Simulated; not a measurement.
The numbers below are computed, except where a source is named.
Ba+, 55 electrons, occupied as [Xe] 6s1 (the NIST ground configuration). Code: a radial shooting solver on a logarithmic mesh with Libxc functionals. Model: Dirac Kohn-Sham, AM05, spin-unpolarised, spherical densities, finite nucleus; Fermi nuclear charge, rms radius 4.8378 fm.

Spin-orbit splittings of the eigenvalues, e(l+1/2) - e(l-1/2), with zeta = 2 splitting/(2l+1) and mean radii in bohr:

shell,occ.,splitting (eV),zeta (eV),<r> j=l-1/2,<r> j=l+1/2
2p,6,381.1,254.1,0.09197,0.09797
3p,6,73.66,49.11,0.2818,0.2937
3d,10,15.72,6.288,0.2645,0.2682
4p,6,15.44,10.29,0.6971,0.7246
4d,10,2.624,1.049,0.7949,0.8050
5p,6,2.118,1.412,1.853,1.936
5d,0,0.1578,0.06313,3.062,3.114
6p,0,0.2280,0.1520,5.279,5.466

The calculation behind this took 0.19 s (wall time) on one thread of Arm Neoverse N1. The host was shared with other jobs, which can slow a run.
